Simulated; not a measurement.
`[SiH3]B1B[SiH2]1` and `NB1B[SiH2]1` differ in one atom or group.

PBE0-D4/def2-TZVP geometries, multiplicity 1. Each molecule was computed in one conformer, which needn't be the lowest.

```json
{"property": "size of the dipole moment (ωB97M-V/def2-TZVPP) / D", "`[SiH3]B1B[SiH2]1`": "1.84"}
{"property": "HOMO energy (B3LYP/def2-TZVPP) / eV", "`[SiH3]B1B[SiH2]1`": "-6.82"}
{"property": "LUMO energy (PBE0/def2-TZVPP) / eV", "`[SiH3]B1B[SiH2]1`": "-2.05"}
{"property": "HOMO–LUMO gap (B3LYP/def2-TZVPP) / eV", "`[SiH3]B1B[SiH2]1`": "4.61"}
{"property": "HOMO energy (PBE0/def2-TZVPP) / eV", "`[SiH3]B1B[SiH2]1`": "-7.05"}
{"property": "LUMO energy (PBE/def2-TZVPP) / eV", "`[SiH3]B1B[SiH2]1`": "-2.86"}
```

(1) Give the same properties after the change, and the shifts. (Best estimate.)

## Answers

(1) Computed: 
```json
{"property": "size of the dipole moment (ωB97M-V/def2-TZVPP) / D", "`NB1B[SiH2]1`": "3.76", "shift": "1.92"}
{"property": "HOMO energy (B3LYP/def2-TZVPP) / eV", "`NB1B[SiH2]1`": "-5.75", "shift": "1.07"}
{"property": "LUMO energy (PBE0/def2-TZVPP) / eV", "`NB1B[SiH2]1`": "-1.60", "shift": "0.45"}
{"property": "HOMO–LUMO gap (B3LYP/def2-TZVPP) / eV", "`NB1B[SiH2]1`": "4.00", "shift": "-0.61"}
{"property": "HOMO energy (PBE0/def2-TZVPP) / eV", "`NB1B[SiH2]1`": "-5.97", "shift": "1.08"}
{"property": "LUMO energy (PBE/def2-TZVPP) / eV", "`NB1B[SiH2]1`": "-2.38", "shift": "0.48"}
```

With PBE0 the HOMO rises by 1.08 eV and the LUMO rises by 0.45 eV, so the gap narrows by about 0.63 eV. PBE moves the HOMO by 1.04 eV and ωB97M-V by 1.14 eV. The zero-point energy changes by 4.2 kJ/mol with -3 modes. Dipoles are sizes alone; their direction can turn.

B3LYP here is the variant with VWN-RPA as its local correlation; programs differ in this.

Wall-clock times of runs on species here (9 to 10 atoms): PBE0-D4/def2-TZVPP single point (2 runs), 2.4 to 7 s each; B97M-V/def2-TZVPP single point (2 runs), 8 to 25 s each; wB97M-V/def2-TZVPP single point (2 runs), 10 to 28 s each; PBE0-D4/def2-TZVP relaxation (2 runs), 30 to 61 s each; PBE0-D4/def2-TZVP vibrational analysis (2 runs), 89 s to 4.7 min each. They ran on 2 threads of Arm Neoverse N1 or Arm Neoverse V2. The hosts were shared with other jobs. The program was a development build.
